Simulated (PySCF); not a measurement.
**In(OEt2)H3: computed shieldings and shifts**

In(OEt2)H3, C4H13InO, point group C1.

Bonds: In1-O2, O2-C3, O2-C5, C3-C4, C5-C6. In1 carries H17, H18, H19; C3 carries H7, H8; C4 carries H9, H10, H11; C5 carries H12, H13; C6 carries H14, H15, H16.

GIAO calculations in PySCF on the PBE0-D3(BJ)/def2-SVP structure: isolated species, scalar relativity only through the core potential, equivalent atoms averaged; basis pcSseg-1 (def2-TZVP on In).

Q: Give the isotropic shieldings (ppm) with KT2, PBE0.

A: 
```
                 atoms                          environment    KT2   PBE0
                    O2             oxygen bonded to 2 C, In  275.5  294.0
                 C3/C5           carbon bonded to C, O, 2 H  108.9  112.6
                 C4/C6              carbon bonded to C, 3 H  164.0  166.4
           H17/H18/H19         hydrogen on a In bonded to O  25.54  25.92
         H7/H8/H12/H13  hydrogen on a carbon bonded to C, O  27.45  27.68
H9/H10/H11/H14/H15/H16     hydrogen on a carbon bonded to C  29.89  30.00
    HOMO–LUMO gap (eV)                                    –   5.12   7.12
```

Q: And the chemical shifts, against references computed in the same way?

A: 
```json
{"atoms": "O2", "nucleus, reference": "17O, H2O", "KT2": "55.1", "PBE0": "40.5"}
{"atoms": "C3/C5", "nucleus, reference": "13C, TMS", "KT2": "74.3", "PBE0": "71.8"}
{"atoms": "C4/C6", "nucleus, reference": "13C, TMS", "KT2": "19.2", "PBE0": "18.0"}
{"atoms": "H17/H18/H19", "nucleus, reference": "1H, TMS", "KT2": "5.64", "PBE0": "5.34"}
{"atoms": "H7/H8/H12/H13", "nucleus, reference": "1H, TMS", "KT2": "3.73", "PBE0": "3.59"}
{"atoms": "H9/H10/H11/H14/H15/H16", "nucleus, reference": "1H, TMS", "KT2": "1.29", "PBE0": "1.27"}
```

Q: Which part of the shielding of O2 depends on the functional?

A: Diamagnetic: KT2 402, PBE0 403 ppm; paramagnetic: KT2 -126, PBE0 -109 ppm. The diamagnetic part, set mainly by inner electrons, hardly moves; the paramagnetic part goes with low-lying magnetically allowed excitations and carries the spread.

In is described by an effective core potential, so it has no shielding of its own here; spin–orbit effects on the atoms bonded to it, which can be large, are absent, and the values of these neighbours are rough. Experimental scales use liquid or dissolved standards, which lie at an offset from isolated H2O (liquid H2O: subtract about 36 ppm).

Wall times with 19 atoms in the input: PBE0/pcSseg-1 In:def2-TZVP NMR shielding, 33 s; KT2/pcSseg-1 In:def2-TZVP NMR shielding, 39 s. They ran on one thread of Arm Neoverse V2. Each time covers all that its run computed. The hosts were shared, so the times are rough.
